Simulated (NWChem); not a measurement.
|  | SMILES | formula | geometry optimised at |
|---|---|---|---|
| A | [ZrH3][I] | ZrH3I | PBE0/def2-SVP |
| B | [I][Al]([I])[I] | AlI3 | PBE0/def2-SVP |
| C | [SiH3]I | SiH3I | PBE0/def2-SVP |
| D | [I][Sb]([I])[I] | SbI3 | PBE0/def2-SVP |

Problem. Rank by vertical ionisation energy (ΔSCF), lowest first, as NWChem gives it at PBE0/def2-SVP; def2 core potentials past Kr.

Solution. D (9.16 eV), B (9.45 eV), C (10.01 eV), A (10.30 eV)
